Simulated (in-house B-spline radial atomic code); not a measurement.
Ionisation energies along the 112-electron series, configuration [Rn] 5f14 6d10 7s2, as differences of self-consistent energies. NIST's values go from ground level to ground level; the uncertainty of those that are theory runs from under 0.1 % in few-electron ions to several per cent in heavy many-electron ones. Computed with an all-electron radial atomic-structure program (B-spline basis): non-relativistic Hartree-Fock, average of the configuration, point nuclei.

For ions that NIST doesn't list, the configuration is carried over from the isoelectronic series.

This level leaves out relativity, spin-orbit splitting included, which matters for heavy ions.

```json
{"ion": "Cn", "configuration after": "[Rn] 5f14 6d10 7s1", "ionisation energy (eV)": "6.24", "IE/(q+1)² (eV)": "6.2397", "-ε less Coulomb ΔSCF (eV)": "0.24121"}
{"ion": "Fl2+", "configuration after": "[Rn] 5f14 6d10 7s1", "ionisation energy (eV)": "?", "IE/(q+1)² (eV)": "?", "-ε less Coulomb ΔSCF (eV)": "?"}
{"ion": "Mc3+", "configuration after": "[Rn] 5f14 6d10 7s1", "ionisation energy (eV)": "34.12", "IE/(q+1)² (eV)": "2.1323", "-ε less Coulomb ΔSCF (eV)": "0.18557"}
{"ion": "Lv4+", "configuration after": "[Rn] 5f14 6d10 7s1", "ionisation energy (eV)": "?", "IE/(q+1)² (eV)": "?", "-ε less Coulomb ΔSCF (eV)": "?"}
{"ion": "Ts5+", "configuration after": "[Rn] 5f14 6d10 7s1", "ionisation energy (eV)": "57.81", "IE/(q+1)² (eV)": "1.6058", "-ε less Coulomb ΔSCF (eV)": "0.17924"}
{"ion": "Og6+", "configuration after": "[Rn] 5f14 6d10 7s1", "ionisation energy (eV)": "70.94", "IE/(q+1)² (eV)": "1.4477", "-ε less Coulomb ΔSCF (eV)": "0.17776"}
```

Q: Fill in the row of Fl2+.

A: ionisation energy (eV): 23.68; IE/(q+1)² (eV): 2.6307; -ε less Coulomb ΔSCF (eV): 0.19252.

Q: Fill in the row of Lv4+.

A: ionisation energy (eV): 45.52; IE/(q+1)² (eV): 1.8207; -ε less Coulomb ΔSCF (eV): 0.18162.

Timing: 12 timed runs behind this needed 0.1 to 0.16 s of wall time each (median 0.12 s), on one thread (processor not recorded).
